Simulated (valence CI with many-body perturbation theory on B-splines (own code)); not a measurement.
**Rg60+: calculated level list**

Computed by relativistic CI+MBPT: five valence electrons over a frozen Dirac-Fock core [Kr] 4d10, radial functions for each j: 7 s, 7 p, 7 d, 7 f, 4 g, 2 h, with the one-electron correlation potential Σ1 (screened to all orders), the two-electron term Σ2, the three-electron term Σ3, Breit, model QED; selected single and double excitations, second order for the rest, scaled by the run's own slope (own B-spline code, finite nucleus).

The last digits are not significant, and no measured levels were compared; by estimate large intervals hold to a few tenths of a per cent, small ones and those within an open d or f shell to about a per cent. Among the levels kept, up to 960 cm⁻¹ of a level comes from second order outside the variational space, and about a tenth of that is noise between levels of different J, which matters for small intervals. Only levels of the ground parity were solved; by the run's estimate the other parity begins above the list, which can be wrong where configurations are misplaced. The start configuration was taken from a lighter ion of the sequence.

Levels 1 to 45 of 192, with energies above the lowest level, (4f5/2^5) J=5/2. "Leading %" is the weight of the configuration and term that name the level; weights of strongly mixed levels are sums over their largest components and can fall short. In the jj column 3d3/2^4 stands for four electrons in 3d with j = 3/2.

```
No.  Configuration  Term     J  E (cm⁻¹)  Leading %  Second component      g               Leading jj
  1            4f⁵   ⁴G°   5/2         0         34      23 % 4f⁵ ²F°  0.784           4f5/2^5 (98 %)
  2            4f⁵   ⁴G°   7/2    289220         40      34 % 4f⁵ ⁶H°  0.988     4f5/2^4 4f7/2 (98 %)
  3            4f⁵   ⁶H°   5/2    303190         30      15 % 4f⁵ ⁴D°  0.909     4f5/2^4 4f7/2 (97 %)
  4            4f⁵   ⁴F°   3/2    311920         39      27 % 4f⁵ ⁶F°  0.828     4f5/2^4 4f7/2 (99 %)
  5            4f⁵   ⁴D°   1/2    333250         37      33 % 4f⁵ ²P°  0.018     4f5/2^4 4f7/2 (97 %)
  6            4f⁵   ²L°  15/2    336660         30      24 % 4f⁵ ²K°  0.984     4f5/2^4 4f7/2 (99 %)
  7            4f⁵   ²H°   9/2    350560         25      17 % 4f⁵ ⁴I°  0.998     4f5/2^4 4f7/2 (96 %)
  8            4f⁵   ²I°  11/2    363510         22      19 % 4f⁵ ⁴I°  0.990     4f5/2^4 4f7/2 (97 %)
  9            4f⁵   ²K°  13/2    370150         24      20 % 4f⁵ ⁴L°  0.980     4f5/2^4 4f7/2 (96 %)
 10            4f⁵   ²G°   7/2    392510         22      14 % 4f⁵ ⁴G°  1.033     4f5/2^4 4f7/2 (93 %)
 11            4f⁵   ²H°   9/2    418580         20      18 % 4f⁵ ²G°  1.037     4f5/2^4 4f7/2 (93 %)
 12            4f⁵   ²D°   5/2    436330         20      19 % 4f⁵ ²F°  1.191     4f5/2^4 4f7/2 (95 %)
 13            4f⁵   ²H°  11/2    451300         25      20 % 4f⁵ ²I°  1.060     4f5/2^4 4f7/2 (93 %)
 14            4f⁵   ⁴P°   3/2    458600         25      22 % 4f⁵ ²P°  1.435     4f5/2^4 4f7/2 (97 %)
 15            4f⁵   ⁴D°   7/2    569890         26      24 % 4f⁵ ²F°  1.200     4f5/2^4 4f7/2 (93 %)
 16            4f⁵   ⁶H°   9/2    610410         42      22 % 4f⁵ ⁴G°  1.052   4f5/2^3 4f7/2^2 (96 %)
 17            4f⁵   ⁶F°   5/2    624510         34      25 % 4f⁵ ²F°  0.921   4f5/2^3 4f7/2^2 (98 %)
 18            4f⁵   ⁴M°  15/2    632440         36      32 % 4f⁵ ⁴I°  1.044   4f5/2^3 4f7/2^2 (99 %)
 19            4f⁵   ⁶F°   7/2    633490         23      20 % 4f⁵ ⁶H°  1.080   4f5/2^3 4f7/2^2 (94 %)
 20            4f⁵   ⁴F°   3/2    638660         44      31 % 4f⁵ ⁶F°  0.782   4f5/2^3 4f7/2^2 (98 %)
 21            4f⁵   ⁶H°  11/2    640170         38      21 % 4f⁵ ⁴K°  1.046   4f5/2^3 4f7/2^2 (94 %)
 22            4f⁵   ⁶F°   1/2    641060         46      46 % 4f⁵ ²P°  0.161   4f5/2^3 4f7/2^2 (97 %)
 23            4f⁵   ⁴L°  13/2    647850         30      26 % 4f⁵ ⁶H°  1.041   4f5/2^3 4f7/2^2 (96 %)
 24            4f⁵   ⁴M°  17/2    649580         51      21 % 4f⁵ ²L°  1.015  4f5/2^3 4f7/2^2 (100 %)
 25            4f⁵   ⁴F°   5/2    662640         20      18 % 4f⁵ ⁴P°  1.174   4f5/2^3 4f7/2^2 (94 %)
 26            4f⁵   ⁴G°   7/2    673920         37      17 % 4f⁵ ⁴H°  0.970   4f5/2^3 4f7/2^2 (96 %)
 27            4f⁵   ⁶F°   9/2    676880         24      24 % 4f⁵ ⁴I°  1.076   4f5/2^3 4f7/2^2 (94 %)
 28            4f⁵   ⁴L°  15/2    683830         46      22 % 4f⁵ ⁴K°  1.002   4f5/2^3 4f7/2^2 (98 %)
 29            4f⁵   ²N°  21/2    684040         46      36 % 4f⁵ ²O°  1.021   4f5/2^3 4f7/2^2 (99 %)
 30            4f⁵   ²N°  19/2    685410         39      25 % 4f⁵ ⁴M°  1.020   4f5/2^3 4f7/2^2 (98 %)
 31            4f⁵   ⁴P°   3/2    687060         39      23 % 4f⁵ ⁶P°  1.606   4f5/2^3 4f7/2^2 (98 %)
 32            4f⁵   ⁴H°   9/2    690320         35      20 % 4f⁵ ⁴G°  1.033   4f5/2^3 4f7/2^2 (96 %)
 33            4f⁵   ²M°  17/2    692490         53      28 % 4f⁵ ²L°  0.993   4f5/2^3 4f7/2^2 (99 %)
 34            4f⁵   ²H°  11/2    694600         25      23 % 4f⁵ ⁴I°  0.995   4f5/2^3 4f7/2^2 (97 %)
 35            4f⁵   ⁴K°  13/2    694830         28      25 % 4f⁵ ²K°  0.997   4f5/2^3 4f7/2^2 (98 %)
 36            4f⁵   ²K°  13/2    703160         32      24 % 4f⁵ ⁴K°  1.007   4f5/2^3 4f7/2^2 (98 %)
 37            4f⁵   ⁴I°   9/2    713300         25      20 % 4f⁵ ⁴F°  1.035   4f5/2^3 4f7/2^2 (97 %)
 38            4f⁵   ⁴G°  11/2    714160         25      24 % 4f⁵ ⁶F°  1.128   4f5/2^3 4f7/2^2 (90 %)
 39            4f⁵   ⁴G°   5/2    721310         37      24 % 4f⁵ ⁴F°  0.851   4f5/2^3 4f7/2^2 (96 %)
 40            4f⁵   ²K°  15/2    729980         41      24 % 4f⁵ ²L°  1.057   4f5/2^3 4f7/2^2 (98 %)
 41            4f⁵   ²F°   7/2    734220         26      23 % 4f⁵ ⁴F°  1.130   4f5/2^3 4f7/2^2 (95 %)
 42            4f⁵   ⁴G°   5/2    742820         43      18 % 4f⁵ ⁶P°  1.046   4f5/2^3 4f7/2^2 (97 %)
 43            4f⁵   ²H°  11/2    744610         32      24 % 4f⁵ ²I°  0.971   4f5/2^3 4f7/2^2 (97 %)
 44            4f⁵   ⁴H°   7/2    753640         35      32 % 4f⁵ ²G°  0.866   4f5/2^3 4f7/2^2 (97 %)
 45            4f⁵   ²D°   3/2    754060         30      17 % 4f⁵ ⁴F°  1.219   4f5/2^3 4f7/2^2 (98 %)
```

Where two levels of one J and parity lie close, their mixing, g and order are uncertain.

The ionisation energy to 4f⁴ ³H4 of the next ion comes out as 3826.9 eV. All 192 levels together are meant to be complete up to 1695900 cm⁻¹.

Time and hardware: the run behind this took 5.1 min of wall time on one thread of Intel Xeon at 2.3 GHz. The host was shared with other jobs, which can slow a run.
